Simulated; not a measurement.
Program: an electronic-structure code. Geometries: PBE0-D4/def2-TZVP. ΔE: electronic, gas phase. CBS: MP2 limit from def2 TZ/QZ plus the TZ coupled-cluster correction, frozen cores. This one scheme is used for every species. For Br outer-core shells are correlated without core-valence functions, which leaves a few kJ/mol of doubt a bond. Scalar relativity is left out up to krypton.

Consider the formal exchange of groups at the Si–Br bond: `Cl[Si]1(Br)CC1` + CH₄ → `C[Si]1(Cl)CC1` + HBr.

`Cl[Si]1(Br)CC1`:

Z-matrix (Å, degrees):
```
Si
Br 1 2.195
C 1 1.816 2 120.8
Cl 1 2.033 2 111.1 3 149.5
C 1 1.816 2 120.8 3 -61.0
H 3 1.085 1 120.3 2 -1.0
H 3 1.086 1 119.9 2 147.4
H 5 1.086 1 120.0 2 -147.3
H 5 1.085 1 120.2 2 1.1
```

CH₄:

Cartesian coordinates in Å:
```
C 0.000 0.000 0.000
H -0.302 -0.024 1.047
H 0.558 0.915 -0.197
H -0.886 -0.029 -0.634
H 0.630 -0.863 -0.216
```

`C[Si]1(Cl)CC1`:

```xyz
12

C     1.168   -0.671    1.315
Si   -0.229   -0.541    0.107
Cl   -1.374   -2.245    0.100
C    -0.141    0.422   -1.443
C    -1.054    1.032   -0.319
H     1.822   -1.508    1.064
H     0.792   -0.818    2.329
H     1.754    0.251    1.289
H     0.753    0.990   -1.688
H    -0.664    0.074   -2.328
H    -0.712    1.967    0.115
H    -2.116    1.046   -0.541
```

HBr:

Cartesian coordinates in Å:
```
Br 0.241 0.126 -0.656
H -0.241 -0.126 0.656
```

```json
{"species": "`Cl[Si]1(Br)CC1`", "CCSD/def2-TZVPP energy (Eh)": "-3399.98531"}
{"species": "CH₄", "CCSD/def2-TZVPP energy (Eh)": "-40.43238"}
{"species": "`C[Si]1(Cl)CC1`", "CCSD/def2-TZVPP energy (Eh)": "-867.08626"}
{"species": "HBr", "CCSD/def2-TZVPP energy (Eh)": "-2573.29970"}
```

(1) Work out ΔE.

Largest T1 diagnostic among the species: 0.009.

Results:

(1) ΔE = (-867.08626) + (-2573.29970) − (-3399.98531) − (-40.43238) = 0.03173 Eh = +83.3 kJ/mol. CCSD(T)/CBS gives +88.5 kJ/mol.

Wall times of runs on species here (2 to 12 atoms): PBE0-D4/def2-TZVPP single point (4 runs), 0.25 to 4.1 s each on 2 to 4 threads; PBE0-D4/def2-TZVP vibrational analysis (2 runs), 1.7 to 3.5 s each on 2 threads; PBE0-D4/def2-TZVP relaxation (4 runs), 0.85 to 32 s each on 2 to 4 threads; CCSD(T)/def2-TZVPP single point (4 runs), 0.55 s to 3.3 min each on 2 to 4 threads. They ran on various AMD EPYC and Arm Neoverse processors (where recorded). Some hosts were shared, so the times are rough. The program was a development build.
